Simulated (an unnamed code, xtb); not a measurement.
One start relaxed at several levels (xtb for GFN2-xTB, else the unnamed code in def2-TZVP; correlated levels with the program's default frozen cores; the unnamed code runs unrestricted): BH3N (intended: SMILES [BH]N), every atom displaced at random, sigma 0.40 A.

```xyz
5

B      0.5026     0.1583    -0.5563
N      0.4663    -0.5339     1.0744
H     -0.6024     1.2600    -1.7635
H     -0.8732    -0.5029     0.9725
H      0.5068    -0.3814     0.2729
```
Charge 0, spin multiplicity 2.

Bonds are judged by distance (1.2 times the sum of covalent radii, 1.32 for bridging hydrogen, 1.5 where pieces are held stiffly; atoms across a flat four-ring of two O, N, S or halogen bridges, and doubly bridged s-block atoms, are not joined).

The multiplicity alone is fixed; the levels may sit in different spatial states.

```csv
level,first stationary point,lowering from it (kcal/mol),final structure,point group,B–N bonds (Å),B–H bonds (Å),N–H bonds (Å),lowest mode (cm⁻¹),"rough cost (core-s, shared machine)"
GFN2-xTB,minimum,0.0,same bonds,Cs,1.372,1.172,1.009 to 1.016,633,-
HF,minimum,0.0,same bonds,Cs,1.377,1.189,0.993 to 0.995,634,8
MP2,minimum,0.0,same bonds,Cs,1.382,1.191,1.007 to 1.011,604,30
CCSD(T),minimum,0.0,same bonds,Cs,1.384,1.195,1.009 to 1.013,598,500
```

GFN2-xTB: Another start of this set ends 10.4 kcal/mol lower at this level (B[NH]; Cs).
GFN2-xTB: This xTB method has no spin polarisation; the multiplicity only sets the occupations.
HF: At the end point <S²> = 0.76.
MP2, CCSD(T): At the end point <S²> of the reference = 0.76.
